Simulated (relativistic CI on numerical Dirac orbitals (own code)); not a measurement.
## Fr LIV: q coefficients and field-shift factors

Method of calculation: Dirac-Coulomb-Breit CI, separate exchange-only KLI orbitals for each configuration, derivatives by finite differences, unscaled Slater integrals, QED left out (own radial code, finite nucleus).

CI space (outside the closed core [Ar] 3d10): 4s²4p⁴, 4s4p⁵, 4s²4p³4d, 4p⁶, 4s²4p³4f, 4s4p⁴4d. Double excitations out of closed p, d and f shells are left out; levels of such configurations are missing from the list, as are those of other unlisted configurations, and high levels can miss mixing partners.

With x = (α/α₀)² − 1 an excitation energy changes as ω = ω₀ + qx; K = 2q/ω₀ is the relative enhancement. Terms are leading LS components, so labels can repeat. The field-shift factor is F = δν/δ⟨r²⟩ for the transition from the lowest level.

Lowest level 4s²4p⁴ ³P2.

```tsv
Level	ω₀ (cm⁻¹)	q (cm⁻¹)	F (GHz/fm²)
4s²4p⁴ ¹S0	103025	3329	1.59
4s²4p³4d ³D°2	1634104	95270	45.9
4s²4p³4d ³P°0	1666976	96100	53.1
4s²4p³4d ³D°1	1673960	109000	8.84
4s²4p³4d ³F°3	1677213	99280	54.5
4s²4p⁴ ³P1	1800121	2.422e+06	-828
4s²4p⁴ ¹D2	1845994	2.417e+06	-828
4s²4p³4d ³F°4	2028098	484000	74.5
4s²4p³4d ³D°2	2072073	529200	-65.5
4s²4p³4d ³D°3	2188269	506500	64.9
4s²4p³4d ³D°1	2227077	515000	31.4
4s4p⁵ ³P°2	2954441	2.647e+06	-7690
4s4p⁵ ¹P°1	3088548	2.653e+06	-7150
4s²4p³4d ³F°2	3389402	2.512e+06	-767
4s²4p³4d ³D°1	3392194	2.519e+06	-929
4s²4p³4d ⁵D°0	3398223	2.523e+06	-800
4s²4p³4d ³G°3	3430550	2.515e+06	-764
4s²4p³4d ³G°4	3472054	2.506e+06	-763
4s²4p³4d ³F°2	3534055	2.516e+06	-789
4s²4p³4d ³D°3	3631429	2.505e+06	-754
4s²4p³4d ³P°2	3649348	2.523e+06	-1110
4s²4p³4d ³S°1	3665474	2.544e+06	-1310
4s²4p⁴ ³P0	3686349	4.84e+06	-1700
```

At this charge energies of transitions that change n are usually good to better than 1 %, and those within a shell (Δn = 0) to a few per cent.

Question: Which transition from the lowest level has the largest |K|?

Answer: 4s²4p⁴ ³P1 at 1800121 cm⁻¹, K = 2.69.
